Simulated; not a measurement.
Results of a calculation; reference values are marked as such.
Cu5+, 24 electrons, occupied as [Ar] 3d(3/2: 3, 5/2: 3) (the NIST ground configuration).

Code: a radial shooting solver on a logarithmic mesh with Libxc functionals. Model: Dirac Kohn-Sham, BLYP, spin-unpolarised, spherical densities, finite nucleus; Fermi nuclear charge, rms radius 3.8823 fm.

Energy parts (Ry):
part                       energy
total                 -3294.99901
kinetic                3352.95700
electron-nucleus      -7770.37369
Hartree                1252.21348
exchange-correlation   -129.79579

Orbitals (lengths in bohr, moments of r in powers of bohr; r(90%) holds 90 % of the orbital's charge):
| orbital | occ. | eigenvalue (Ry) | r(90%) | <r^2> | <1/r> | <r^4> | small-component weight |
|---|---|---|---|---|---|---|---|
| 1s1/2 | 2 | -657.8087 | 0.0931 | 0.003656 | 29.16 | 0.00003438 | 1.09e-02 |
| 2s1/2 | 2 | -85.47811 | 0.364 | 0.06521 | 6.358 | 0.007397 | 2.07e-03 |
| 2p1/2 | 2 | -75.80150 | 0.334 | 0.05122 | 6.313 | 0.005322 | 2.06e-03 |
| 2p3/2 | 4 | -74.29501 | 0.339 | 0.05276 | 6.173 | 0.005616 | 2.02e-03 |
| 3s1/2 | 2 | -15.34498 | 1.03 | 0.5501 | 2.062 | 0.4795 | 4.84e-04 |
| 3p1/2 | 2 | -12.29978 | 1.08 | 0.5869 | 1.948 | 0.5801 | 4.43e-04 |
| 3p3/2 | 4 | -12.09197 | 1.09 | 0.6013 | 1.916 | 0.6085 | 4.35e-04 |
| 3d3/2 | 3 | -7.01846 | 1.25 | 0.7163 | 1.661 | 1.068 | 3.39e-04 |
| 3d5/2 | 3 | -6.98964 | 1.26 | 0.7219 | 1.653 | 1.084 | 3.37e-04 |

The highest occupied level is 3d5/2 at -95.099 eV. The electron density at the nucleus is 2.221e+04 e/bohr^3. For comparison, the ionisation energy in NIST's Atomic Spectra Database is 103 eV (semi-empirical). In exact Kohn-Sham theory the highest level is minus the ionisation energy, but local and semilocal functionals leave it too shallow, through self-interaction and a potential that decays too fast; potentials with the right tail come closer.

Beside tabulated values, note that spin-unpolarised runs miss the spin-polarisation part of the exchange energy of open shells.

The run behind this took 0.09 s of wall time on one thread (processor not recorded).
